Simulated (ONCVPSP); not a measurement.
**Th: one change to an ONCV potential, before and after**

| Property | Result |
| --- | --- |
| Element | Th (Z = 90) |
| Generator | ONCVPSP 4.0.1 |
| Type | optimised norm-conserving Vanderbilt (ONCV) |
| Functional | PBEsol |
| Relativity | scalar-relativistic |
| Frozen core | [Xe] 4f14 5d10 |
| Valence charge | 12 |
| Reference configuration | 6s2 6p6 6d1 (charge +3) |
| Partial waves | 6s: rc 1.75 bohr, ncon 4, nbas 8, qcut 3.9 1/bohr, 2 projectors, debl 3.9 Ha; 6p: rc 2.00 bohr, ncon 4, nbas 7, qcut 5 1/bohr, 2 projectors, debl 1.3 Ha; 6d: rc 3.60 bohr, ncon 4, nbas 9, qcut 4.9 1/bohr, 1 projector; f scattering state at 0.07 Ha: rc 3.60 bohr, ncon 4, nbas 7, qcut 3.5 1/bohr, 2 projectors, debl 2.1 Ha |
| Local potential | polynomial inside 1.65 bohr (lpopt 5, dvloc0 0 Ha) |
| Core correction | Teter function fitted to the true core (icmod 2), fcfact 0.55 |

In the p channel the program set the typed energies aside and used -1.664, 0.250 Ha. In the f channel the program set the typed energies aside and used -0.953, 0.050 Ha.

Change: all radii but the core radius scaled by about 1.18 (s 2.06, p 2.36, d 4.26, f 4.26 bohr); local potential polynomial inside 1.96 bohr (lpopt 5, dvloc0 0 Ha).

Cutoffs: the cutoffs (Ha) at which the residual kinetic energy of the hardest occupied pseudo-wave falls to 1 and 0.1 mHa per electron; they do not see the model core or the augmentation charge, which bear on the density cutoff. Errors are all-electron minus pseudo energies relative to the spin-unpolarised reference configuration.

Problem. How do hardness, ghosts and transferability respond?

Solution. The potential gets softer (49 Ha and 59 Ha → 22 Ha and 41 Ha); the lowest positive-energy flag moves from s at 29.1 eV to s at 75.4 eV; of the 4 tests that both files solve, the error grows in 2 and shrinks in 1 by more than 15 % and 0.3 meV (median size 27.0 → 32.6 meV); neither file shows a bound ghost. A larger radius leaves more room for a smooth pseudo-wave, so fewer plane waves are needed.

```csv
quantity,base,changed
"cutoff, loose",49 Ha,22 Ha
"cutoff, tight",59 Ha,41 Ha
loose cutoff by channel,"s 49 Ha, p 12 Ha, d 4.9 Ha","s 22 Ha, p 9.7 Ha, d 4.9 Ha"
bound ghosts,none,none
GHOST(+) flags under 300 eV,"s at 29.1 eV, p at 95.7 eV",s at 75.4 eV
"error for 6s2 6p6 6d2 7s2, meV [ΔE -37.95 eV]",+36,+42
"error for 6s2 6p6 6d2 7s1, meV [ΔE -31.01 eV]",+24,+27
"error for 6s2 6p6 6d2, meV [ΔE -18.81 eV]",+1.8,-0.6
"error for 6s2 6p6 6d1 7s2, meV [ΔE -31.72 eV]",+30,+38
"rms error of d²Exc/dni dnj with the model core, mHa",0.89,1.10
```

Run times: of two timed runs behind this, the shorter took 4.8 s of wall time and the longer 5.1 s, on one thread (processor not recorded).
